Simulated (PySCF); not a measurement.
Isomers of C3H13FSi3, mass 152.031 u with the commonest isotopes. Method: PBE0/pcSseg-1 in PySCF (dipole) on a GFN2-xTB geometry, gas phase. One conformer each, none proved a minimum here; rigid rotors.

Question: Order these by rotational constant C, smallest first.
A. `[CH3:1][Si@@H:2]([CH2:3][SiH3:4])[CH2:5][SiH2:6][F:7]` with C1–Si2–C3–Si4 61°, C1–Si2–C5–Si6 -174°, Si2–C5–Si6–F7 -174°
B. `[CH3:1][C@H:2]([SiH2:3][F:4])[SiH2:5][CH2:6][SiH3:7]` with C1–C2–Si3–F4 178°, C1–C2–Si5–C6 -57°, C2–Si5–C6–Si7 179°
C. `[CH3:1][CH2:2][CH2:3][SiH2:4][SiH2:5][SiH2:6][F:7]` with C1–C2–C3–Si4 -60°, C2–C3–Si4–Si5 -47°, C3–Si4–Si5–Si6 -38°, Si4–Si5–Si6–F7 65°

Answer: B (488.3 MHz), A (597.4 MHz), C (682.6 MHz).

Question: Order these by dipole moment, largest first.
A. `[CH3:1][CH2:2][CH2:3][SiH2:4][SiH2:5][SiH2:6][F:7]` with C1–C2–C3–Si4 -60°, C2–C3–Si4–Si5 -47°, C3–Si4–Si5–Si6 -38°, Si4–Si5–Si6–F7 65°
B. `[CH3:1][Si@@H:2]([CH2:3][SiH3:4])[CH2:5][SiH2:6][F:7]` with C1–Si2–C3–Si4 61°, C1–Si2–C5–Si6 -174°, Si2–C5–Si6–F7 -174°
C. `[CH3:1][C@H:2]([SiH2:3][F:4])[SiH2:5][CH2:6][SiH3:7]` with C1–C2–Si3–F4 178°, C1–C2–Si5–C6 -57°, C2–Si5–C6–Si7 179°

Answer: C (2.51 D), B (2.28 D), A (0.94 D).

Question: Order these by radius of gyration √(Σ m r²/M), largest first.
A. `[CH3:1][C@H:2]([SiH2:3][F:4])[SiH2:5][CH2:6][SiH3:7]` with C1–C2–Si3–F4 178°, C1–C2–Si5–C6 -57°, C2–Si5–C6–Si7 179°
B. `[CH3:1][CH2:2][CH2:3][SiH2:4][SiH2:5][SiH2:6][F:7]` with C1–C2–C3–Si4 -60°, C2–C3–Si4–Si5 -47°, C3–Si4–Si5–Si6 -38°, Si4–Si5–Si6–F7 65°
C. `[CH3:1][Si@@H:2]([CH2:3][SiH3:4])[CH2:5][SiH2:6][F:7]` with C1–Si2–C3–Si4 61°, C1–Si2–C5–Si6 -174°, Si2–C5–Si6–F7 -174°

Answer: A (2.639 Å), C (2.440 Å), B (2.313 Å).

| SMILES | point group | Ia (u·Å²) | Ib (u·Å²) | Ic (u·Å²) | κ | μa (D) | μb (D) | μc (D) |
| --- | --- | --- | --- | --- | --- | --- | --- | --- |
| C[C@H]([SiH2]F)[SiH2]C[SiH3] | C1 | 173.94 | 908.43 | 1035.03 | -0.94 | 0.41 | 2.47 | 0.26 |
| CCC[SiH2][SiH2][SiH2]F | C1 | 300.98 | 585.24 | 740.41 | -0.64 | 0.20 | 0.90 | 0.21 |
| C[Si@@H](C[SiH3])C[SiH2]F | C1 | 290.26 | 673.86 | 845.93 | -0.73 | 2.09 | 0.70 | 0.60 |

Time and hardware: 3 timed runs behind this (PBE0/pcSseg-1 NMR shielding; inputs of 20 atoms) needed 67 to 75 s of wall time each, on one thread of Arm Neoverse N1. The hosts were shared with other jobs, which can slow a run.
